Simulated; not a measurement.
A set of 12 reactions (atomization), with CCSD(T)/CBS values in kJ/mol:

```
                                                  reaction      ΔE
          `O[SiH](S)P[SiH3]` → 7 H• + O• + P• + S• + 2 Si•  3775.2
`ClC1[CH2][Al]([Cl])[O]1` → Al• + 2 C• + 2 Cl• + 3 H• + O•  3436.6
                      `CC(C)OCC1CO1` → 6 C• + 12 H• + 2 O•  8051.8
                 `C=[C](O)[GeH3]` → 2 C• + Ge• + 6 H• + O•  3541.4
              `[F][Ge]([F])[SeH]`• → 2 F• + Ge• + H• + Se•  1504.5
               `[InH2][BH]C1=CC1` → B• + 3 C• + 6 H• + In•  3874.9
                  `BC(C)(Cl)Cl` → B• + 2 C• + 2 Cl• + 5 H•  3517.4
               `C[Se][SiH2]F` → C• + F• + 5 H• + Se• + Si•  3104.8
              `F[CH2][GaH][I]` → C• + F• + Ga• + 3 H• + I•  2116.0
   `[AlH2][CH2][SiH2][GeH3]` → Al• + C• + Ge• + 9 H• + Si•  3865.0
       `O[Si](S)(Cl)Br` → Br• + Cl• + 2 H• + O• + S• + Si•  2393.8
                `[F][Sn]([F])[SH]`• → 2 F• + H• + S• + Sn•  1487.0
```

Isolated molecules relaxed with PBE0-D4/def2-TZVP; ΔE leaves out vibrations. CCSD(T)/CBS is the MP2 limit (def2-TZVPP, def2-QZVPP) plus CCSD(T) − MP2 in def2-TZVPP, frozen cores. This one scheme is used for every species, atoms too. For atomizations the MP2-based limit and the directly extrapolated one differ by several kJ/mol either way, and by 10 to 25 for some Ge, Se and Sn compounds, so smaller differences from it don't rank the levels. DFT in def2-TZVPP. B3LYP here is the variant with VWN-RPA as its local correlation; programs differ in this. HSE06 is defined as in plane-wave codes. No spin–orbit coupling; open shells (•) take unrestricted orbitals. Spin–orbit coupling would lower the free atoms: a little for Al, B, C, Cl, F, O, S, Si; clearly for Br, Ga, Ge, Se; strongly for I, In, Sn. def2 core potentials past Kr. Bonds to Br, Ga, Ge, I, In, Se, Sn are less sure, by a few kJ/mol each and by 10 to 20 or more in all where they break to atoms, as the def2 sets lack core-valence functions. Scalar relativity is left out up to krypton. One conformer a species, not always the lowest. Close contacts that the SMILES don't draw, and that count in the energies: Cl···B 2.11 Å in `BC(C)(Cl)Cl`.

Task: Give the mean, mean absolute and largest difference (level minus CCSD(T)/CBS, kJ/mol) for: revPBE-D4, BLYP-D4, r2SCAN0-D4, CAM-B3LYP-D4, ωB97M-V, B2PLYP, BLYP, r2SCAN, PBE0, B3LYP, r2SCAN0, HSE06, HF/def2-SVP, MP2/def2-QZVPP. (Estimate.)

Result: The calculation gave: 
| level | mean | mean absolute | largest |
| --- | --- | --- | --- |
| revPBE-D4 | -26.2 | 35.9 | -103.6 |
| BLYP-D4 | -26.0 | 31.3 | -79.6 |
| r2SCAN0-D4 | -43.1 | 43.1 | -84.4 |
| CAM-B3LYP-D4 | -6.0 | 18.0 | -47.5 |
| ωB97M-V | 1.2 | 19.7 | 32.2 |
| B2PLYP | -54.9 | 54.9 | -81.6 |
| BLYP | -77.8 | 77.8 | -147.2 |
| r2SCAN | 9.4 | 17.1 | 43.8 |
| PBE0 | -23.1 | 40.2 | -77.6 |
| B3LYP | -60.3 | 60.3 | -101.4 |
| r2SCAN0 | -50.0 | 50.0 | -97.4 |
| HSE06 | -19.7 | 40.4 | -75.9 |
| HF/def2-SVP | -953.0 | 953.0 | -2094.5 |
| MP2/def2-QZVPP | 22.7 | 39.8 | 83.2 |

The largest T1 diagnostic in the set is 0.018, for `[F][Sn]([F])[SH]`• (customary mark 0.045).

CCSD(T)/CBS is a level of theory with its own doubt, and the functionals carry their triple-zeta basis error, so these figures describe this set and don't rank the functionals.

Wall times of runs on species here (5 to 20 atoms): revPBE-D4/def2-TZVPP single point (12 runs), 0.9 to 3.4 s each on 2 to 4 threads, plus one NVIDIA H100 GPU for one of the runs; PBE0-D4/def2-TZVPP single point (12 runs), 1.6 to 6 s each on 2 to 4 threads, plus one NVIDIA H100 GPU for one of the runs; B3LYP-D4/def2-TZVPP single point (12 runs), 2.4 to 9 s each on 2 to 4 threads, plus one NVIDIA H100 GPU for one of the runs; B97M-V/def2-TZVPP single point (12 runs), 2.8 to 16 s each on 2 to 4 threads, plus one NVIDIA H100 GPU for one of the runs; MP2/def2-QZVPP single point (12 runs), 6 to 36 s each on 2 to 4 threads, plus one NVIDIA H100 GPU for one of the runs; CCSD(T)/def2-TZVPP single point (12 runs), 21 s to 5.1 min each on 2 to 4 threads, plus one NVIDIA H100 GPU for one of the runs. They ran on various AMD EPYC, Arm Neoverse and Intel Xeon processors. The hosts and some GPUs were shared with other jobs. The program was a development build.
